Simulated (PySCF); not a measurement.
## Finite-field polarisability of Ru⁺ (ruthenium, charge +1)

[Kr] 4d7, high-spin 4F determinant. Computed with PySCF 2.14 in def2-TZVPPD with the def2 core potential (28 electrons) (6s4p3d2f1g, 56 functions), with a scalar-relativistic core potential. Frozen: 4s2 4p6. Energy changes in a uniform field (μhartree):

| axis | F (au) | HF | MP2 | CCSD | CCSD(T) |
| --- | --- | --- | --- | --- | --- |
| x | 0.0043 | -100.518 | -106.320 | -106.792 | -108.519 |
| x | 0.0086 | -402.324 | -425.617 | -427.537 | -434.481 |
| y | 0.0043 | -100.518 | -106.320 | -106.792 | -108.519 |
| y | 0.0086 | -402.324 | -425.617 | -427.537 | -434.481 |
| z | 0.0043 | -100.542 | -106.354 | -106.829 | -108.559 |
| z | 0.0086 | -402.719 | -426.168 | -428.137 | -435.142 |

(1) Derive α along x at CCSD(T) from the two fields.

(2) And the mean polarisability at each level?

Results:

(1) With ΔE = −αF²/2 − γF⁴/24, α = −(16 ΔE(F) − ΔE(2F))/(6F²) = 11.73 bohr³.

(2) HF 10.87, MP2 11.50, CCSD 11.55, CCSD(T) 11.73 bohr³.
